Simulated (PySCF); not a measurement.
CH5AlClNO (SMILES C[O][Al]([NH2])[Cl]), singlet, at a GFN2-xTB geometry (such geometries of metal compounds can be far from the true shape), with bond 9-8 at 1.4 times its length.

The PySCF input:
```python
from pyscf import gto, scf, mcscf, mrpt
import numpy

mol = gto.Mole()
mol.atom = '''
    Al   -0.127669    0.319124    0.179335
    Cl    1.272487   -0.350547    1.482273
    O    -0.394319   -0.535764   -1.203456
    C    -0.711707   -1.168818   -2.406277
    H    -0.553065   -0.485047   -3.243809
    H    -0.078621   -2.049570   -2.542794
    H    -1.758563   -1.482231   -2.400557
    N    -1.060754    1.796188    0.501868
    H    -0.925161    2.612505    1.645027
    H    -1.768362    2.173972   -0.109013
'''
mol.basis = '6-31g'
mol.charge = 0
mol.spin = 0
mol.verbose = 4
mol.build()

mf = scf.RHF(mol)
mf.kernel()
mc = mcscf.CASSCF(mf, 5, 6)
mc.fix_spin_(ss=0.0)
mc.kernel()
occ = numpy.linalg.eigvalsh(mc.fcisolver.make_rdm1(mc.ci, mc.ncas, mc.nelecas))[::-1]
ss = mc.fcisolver.spin_square(mc.ci, mc.ncas, mc.nelecas)[0]
print('natural occupations', occ.round(4), ' <S^2>', round(ss, 4))
e2 = mrpt.NEVPT(mc).kernel()
print('E(NEVPT2) = %.10f' % (mc.e_tot + e2))
```

Q: Predict the SCF-reference HOMO-LUMO gap from CASSCF(6,5)+NEVPT2/6-31G run with PySCF.

A: 13.43 eV

Q: Predict the natural occupations of the active orbitals from CASSCF(6,5)+NEVPT2/6-31G. The default choice of active orbitals ends up on the nitrogen and leaves out the antibonding orbital of the stretched N-H bond, so they don't measure how far that bond is broken.

A: 2.00, 1.98, 1.98, 0.02, 0.02

Q: Give the SCF-reference Mulliken (on the basis functions themselves) charges in atom order at the level CASSCF(6,5)+NEVPT2/6-31G.

A: Al1 1.64, Cl2 -0.44, O3 -1.12, C4 0.00, H5 0.14, H6 0.15, H7 0.14, N8 -1.17, H9 0.29, H10 0.36

Q: Estimate the nuclear repulsion energy that CASSCF(6,5)+NEVPT2/6-31G returns for this input.

A: 269.2637 Eh

Q: Give the SCF-reference dipole moment at the level CASSCF(6,5)+NEVPT2/6-31G.

A: 3.25 D
